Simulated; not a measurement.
Relaxation path of disiloxane (intended: SMILES [SiH3]O[SiH3]) (positions of Si1 and O2 exchanged; pre-relaxed with PBE0-D3(BJ)/def2-TZVP). Level of theory: frozen-core MP2/def2-TZVP, restricted.

```xyz
9

Si     0.6058    -1.3474    -0.5820
O      1.7128     0.0073     0.4910
Si    -1.2857     0.0413    -0.1299
H      0.8915    -0.5071    -1.8166
H      1.1865     0.8123     0.6266
H      1.9381    -0.3493     1.3569
H     -2.1615    -0.3806     1.0031
H     -2.1827     0.3570    -1.2783
H     -0.7047     1.3665     0.3293
```
Charge 0, spin multiplicity 1.

Energy above the end point at the optimiser's evaluations (trial steps that it rejected included):

(evaluation, kcal/mol): (1, 0.19); (2, 0.07); (3, 0.02); (4, 0.01); (5, 0.01); (6, 0.01); (7, 0.00); (8, 0.00); (9, 0.00); (10, 0.00); (11, 0.00); (12, 0.00); (13, 0.00)

Distances along the way (Å):

```json
[
 {"evaluation": "1", "Si1–H5": "2.54", "Si1–H6": "2.56", "O2–Si3": "3.06", "Si1–Si3": "2.39"},
 {"evaluation": "3", "Si1–H5": "2.58", "Si1–H6": "2.57", "O2–Si3": "3.09", "Si1–Si3": "2.40"},
 {"evaluation": "5", "Si1–H5": "2.59", "Si1–H6": "2.57", "O2–Si3": "3.10", "Si1–Si3": "2.39"},
 {"evaluation": "8", "Si1–H5": "2.59", "Si1–H6": "2.57", "O2–Si3": "3.11", "Si1–Si3": "2.39"},
 {"evaluation": "10", "Si1–H5": "2.59", "Si1–H6": "2.58", "O2–Si3": "3.11", "Si1–Si3": "2.39"},
 {"evaluation": "13", "Si1–H5": "2.59", "Si1–H6": "2.58", "O2–Si3": "3.10", "Si1–Si3": "2.39"}
]
```

Outcome: it keeps the bonding that the shown geometry already has, which is not the intended one, SMILES [OH2+][SiH-][SiH3]; minimum (C1). Another start of this set ends 88.6 kcal/mol lower at this level (the intended structure, SMILES [SiH3]O[SiH3]; Cs).
